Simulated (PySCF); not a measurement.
From one molecule to another.

First species: C₃H₁₂FNSi₂.
SMILES: `C[C@H]([SiH3])[Si@@H](NC)F`

Second species: C3H7N3Si.
Bonds: C1–C2, C2–C3 (aromatic), C3–N4 (aromatic), N4–Si5, N4–N6 (aromatic), N6–N7 (aromatic), C2–N7 (aromatic). Hydrogens: H8, H9, H10 on C1; H11 on C3; H12, H13, H14 on Si5.

Levels: CAM-B3LYP/def2-SVPD for dipole moment, HOMO energy, LUMO energy, HOMO–LUMO gap, static isotropic polarisability and electronic spatial extent ⟨r²⟩ about the centre of nuclear charge; TDDFT CAM-B3LYP/def2-SVPD for lowest singlet excitation; TDA CAM-B3LYP/def2-SVPD for lowest triplet excitation (Tamm–Dancoff); GFN2-xTB for rotational constant A and rotational constant C. Geometries: GFN2-xTB. Each species is one conformer at its optimised geometry, gas phase, non-relativistic unless stated. Electronic properties by PySCF.

The conformers computed, where there is a choice (atom-mapped SMILES and torsion angles):
- `[CH3:1][NH:2][Si@@H:3]([F:4])[C@H:5]([CH3:6])[SiH3:7]`: C1–N2–Si3–F4 50°, N2–Si3–C5–C6 70°

```
                                                         property    column X    column Y
                                                    dipole moment      4.16 D      2.46 D
                                                      HOMO energy    -8.55 eV    -8.45 eV
                                                      LUMO energy     0.77 eV     1.07 eV
                                                    HOMO–LUMO gap     9.32 eV     9.52 eV
                                        lowest singlet excitation     5.56 eV     6.33 eV
                         lowest triplet excitation (Tamm–Dancoff)     4.33 eV     6.05 eV
                                  static isotropic polarisability     79.7 au     95.6 au
electronic spatial extent ⟨r²⟩ about the centre of nuclear charge  1029 bohr²  1380 bohr²
                                            rotational constant A   7.276 GHz   2.275 GHz
                                            rotational constant C   1.148 GHz   1.020 GHz
```

Which column belongs to which species?

Column X is the second species and column Y the first. The first has 19 atoms and 74 electrons, the second 14 and 60.

How does each property change from the first species to the second?

dipole moment +1.70 D; HOMO energy -0.10 eV; LUMO energy -0.30 eV; HOMO–LUMO gap -0.20 eV; lowest singlet excitation -0.77 eV; lowest triplet excitation (Tamm–Dancoff) -1.72 eV; static isotropic polarisability -15.9 au; electronic spatial extent ⟨r²⟩ about the centre of nuclear charge -351 bohr²; rotational constant A +5.001 GHz; rotational constant C +0.128 GHz.

On the first: The vertical singlet–triplet gap S1 − T1 is 0.28 eV (TDDFT singlet less Tamm–Dancoff triplet; S1: HOMO→LUMO, weight 0.59; T1: HOMO→LUMO, weight 0.62). The polarisability is 14.16 Å³ as a volume (1 au = 0.148185 Å³), or 1.29 au for each of the 74 electrons.

On the second: In atomic units the dipole is 1.64 e·bohr (1 au = 2.5417 D). The polarisability is 11.81 Å³ as a volume (1 au = 0.148185 Å³), or 1.33 au for each of the 60 electrons. GFN2-xTB frequencies show an imaginary mode (22i cm⁻¹), so this geometry is no minimum at that level.

Cost: of two timed runs behind this (TDDFT CAM-B3LYP/def2-SVPD; inputs of 14 to 19 atoms), the shorter took 60 s of wall time and the longer 83 s, on one thread of Arm Neoverse N1 or Arm Neoverse V1. The hosts were shared with other jobs, which can slow a run.
